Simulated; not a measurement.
Results of a calculation; reference values are marked as such.
Species: neutral fluorine. Configuration: 2s2 2p5 3s2 (not the ground configuration). Code: a radial shooting solver on a logarithmic mesh with Libxc functionals. Model: non-relativistic Kohn-Sham, exchange-only r2SCAN, spin-polarised, spherical densities, point nucleus; open shells are filled with parallel spins first; meta-GGA in the generalised Kohn-Sham scheme.

X-ray form factor f0, the Fourier transform of the density (f0(0) = 9):

| sin(theta)/lambda (1/angstrom) | f0 (electrons) |
|---|---|
| 0.05 | 8.419 |
| 0.1 | 7.277 |
| 0.15 | 6.306 |
| 0.2 | 5.590 |
| 0.25 | 4.972 |
| 0.3 | 4.365 |
| 0.4 | 3.173 |
| 0.5 | 2.140 |
| 0.6 | 1.352 |
| 0.8 | 0.444 |
| 1 | 0.095 |
| 1.25 | -0.014 |
| 1.5 | -0.010 |
| 2 | 0.026 |

The calculation behind this took 0.12 s of wall time on one thread of Intel Xeon Platinum 8488C. The host was shared with other jobs.
